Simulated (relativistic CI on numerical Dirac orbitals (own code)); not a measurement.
Calculated levels, No28+

Computed by Dirac-Coulomb-Breit CI, orbitals from a KLI potential per configuration, model QED, unscaled Slater integrals (own radial code, finite nucleus).

Configuration list (outside the closed core [Kr] 4d10 4f14): 5s²5p⁶5d⁶, 5s²5p⁶5d⁵5f, 5s²5p⁵5d⁷, 5s²5p⁶5d⁵6s, 5s²5p⁶5d⁵5g, 5s5p⁶5d⁷, 5s²5p⁵5d⁶5f, 5s²5p⁶5d⁵6p, 5s²5p⁶5d⁴5f6s, 5s²5p⁵5d⁶5g, 5s5p⁶5d⁶5f, 5s²5p⁶5d⁴6s6p, 5s²5p⁶5d⁵7s, 5s5p⁶5d⁶6s, 5p⁶5d⁷6p, 5s²5p⁶5d⁴6s², 5s²5p⁶5d³5f6s², 5s²5p⁶5d³5g6s², 5s²5p⁵5d⁴5f6s², 5p⁶5d⁸, 5p⁵5d⁹, 5p⁵5d⁸5f. Double excitations out of closed p, d and f shells are left out; levels of such configurations are missing from the list, as are those of other unlisted configurations, and high levels can miss mixing partners. These lack a partner that the ground configuration has and come out too high: 5s²5p⁵5d⁶5g.

The lowest level is 5s²5p⁶5d⁶ ³F4, with 40 % of that term; Hund's rules for 5s²5p⁶5d⁶ give ⁵D with J = 4, of which the calculation keeps J, while another term leads.

```tsv
No.	Configuration	Term	J	E (eV)	%	Lifetime (s)	jj configuration (%)
1	5s²5p⁶5d⁶	³F	4	0.0000	40		5d5/2^2 (97)
2	5s²5p⁶5d⁶	³P	2	2.2291	38	1.51e+02	5d5/2^2 (97)
3	5s²5p⁶5d⁶	³P	0	7.9204	55	3.80e-01	5d5/2^2 (93)
4	5s²5p⁶5d⁶	⁵D	3	18.3672	61	1.20e-05	5d3/2^3 5d5/2^3 (97)
5	5s²5p⁶5d⁶	⁵D	4	18.7928	45	1.30e-05	5d3/2^3 5d5/2^3 (97)
6	5s²5p⁶5d⁶	⁵D	1	19.9189	46	1.05e-05	5d3/2^3 5d5/2^3 (97)
7	5s²5p⁶5d⁶	³G	5	21.1318	60	5.72e-05	5d3/2^3 5d5/2^3 (99)
8	5s²5p⁶5d⁶	³H	6	21.2414	65	7.58e-02	5d3/2^3 5d5/2^3 (99)
9	5s²5p⁶5d⁶	³F	2	23.2015	48	1.93e-05	5d3/2^3 5d5/2^3 (97)
10	5s²5p⁶5d⁶	³D	3	23.6122	30	2.83e-05	5d3/2^3 5d5/2^3 (98)
11	5s²5p⁶5d⁶	³P	0	25.9482	64	3.87e-04	5d3/2^3 5d5/2^3 (91)
12	5s²5p⁶5d⁶	³P	1	27.3913	66	2.68e-05	5d3/2^3 5d5/2^3 (97)
13	5s²5p⁶5d⁶	¹G	4	27.7086	44	3.27e-04	5d3/2^3 5d5/2^3 (96)
14	5s²5p⁶5d⁶	³D	2	27.7840	31	8.06e-05	5d3/2^3 5d5/2^3 (93)
15	5s²5p⁶5d⁶	³F	3	28.1439	57	3.79e-05	5d3/2^3 5d5/2^3 (99)
16	5s²5p⁶5d⁶	⁵D	2	38.8048	62	5.26e-06	5d3/2^2 5d5/2^4 (97)
17	5s²5p⁶5d⁶	⁵D	0	39.8145	63	4.76e-06	5d3/2^2 5d5/2^4 (96)
18	5s²5p⁶5d⁶	³H	4	40.6363	41	6.47e-06	5d3/2^2 5d5/2^4 (98)
19	5s²5p⁶5d⁶	⁵D	3	41.3462	31	7.01e-06	5d3/2^2 5d5/2^4 (95)
20	5s²5p⁶5d⁶	³H	5	41.8094	60	1.15e-05	5d3/2^2 5d5/2^4 (99)
21	5s²5p⁶5d⁶	¹I	6	42.9075	65	1.85e-05	5d3/2^2 5d5/2^4 (99)
22	5s²5p⁶5d⁶	³F	3	43.6386	43	1.03e-05	5d3/2^2 5d5/2^4 (98)
23	5s²5p⁶5d⁶	³D	1	44.1655	50	8.30e-06	5d3/2^2 5d5/2^4 (96)
24	5s²5p⁶5d⁶	¹G	4	45.0347	51	1.28e-05	5d3/2^2 5d5/2^4 (97)
25	5s²5p⁶5d⁶	³F	2	45.3620	34	1.14e-05	5d3/2^2 5d5/2^4 (96)
26	5s²5p⁶5d⁶	³F	2	49.0405	65	7.01e-06	5d3/2^2 5d5/2^4 (98)
27	5s²5p⁶5d⁶	³F	4	49.9482	62	1.11e-05	5d3/2^2 5d5/2^4 (98)
28	5s²5p⁶5d⁶	¹D	2	54.9173	77	1.18e-05	5d3/2^2 5d5/2^4 (97)
29	5s²5p⁶5d⁶	¹S	0	60.1675	78	7.98e-06	5d3/2^2 5d5/2^4 (94)
30	5s²5p⁶5d⁶	³P	1	61.5536	61	3.01e-06	5d3/2 5d5/2^5 (98)
```

Energies count from the lowest computed level; lifetimes are radiative, by E1, M1, E2, M2, E3 decay to levels of this space only. Filled j subshells are mostly left out of the jj labels.

The mean weight of the leading LS term, summed over parents, in these 30 levels is 53 %, and that of the leading jj configuration (from the same eigenvectors) 97 %, so jj coupling describes them better and the LS labels are nominal.

At this charge energies of transitions that change n are usually good to better than 1 %, and those within a shell (Δn = 0) to a few per cent. Terms inside the open d or f shell come out 10 to 20 % too wide with unscaled integrals.

LS names give the leading component of a level, which can be under half, so a name can repeat, a term be missing and a line seem to break the LS rules.

Time and hardware: the run behind this took 19 s of wall time on one thread of Arm Neoverse V2. The host was shared with other jobs.
